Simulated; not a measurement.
Values are calculated unless marked as measured or tabulated.
Question: These are the eigenvalues of the occupied orbitals of an atom or ion with whole-number occupations (hartree). Code: a radial shooting solver on a logarithmic mesh with Libxc functionals. Model: scalar-relativistic Kohn-Sham, LDA (Slater exchange, Perdew-Wang correlation), spin-polarised, spherical densities, point nucleus.

orbital  eigenvalue
1s up     -4489.363
1s down   -4489.358
2s up     -932.8435
2s down   -932.7288
2p up     -790.9227
2p down   -790.8213
3s up     -315.0373
3s down   -314.9563
3p up     -275.4445
3p down   -275.3566
3d up     -242.8943
3d down   -242.7851
4s up     -147.6823
4s down   -147.3955
4p up     -133.1196
4p down   -132.8374
4d up     -120.1977

Which element is it, and in what charge state? The configuration may be excited. Open shells, if any, are filled with parallel spins first.

Answer: Z = 93, neptunium, charge +55: Np55+ in [Kr] 4d2. The list shows which subshells hold electrons but not how many an open one holds; the 1s level, -4489.4 hartree, gives Z - s = 94.8 by -(Z - s)^2/2, which with screening and relativity narrows Z to a few neighbours, and the depths of the outer levels then fix element, charge and occupations together.

Run time: the run behind this took 0.24 s of wall time on one thread (processor not recorded).
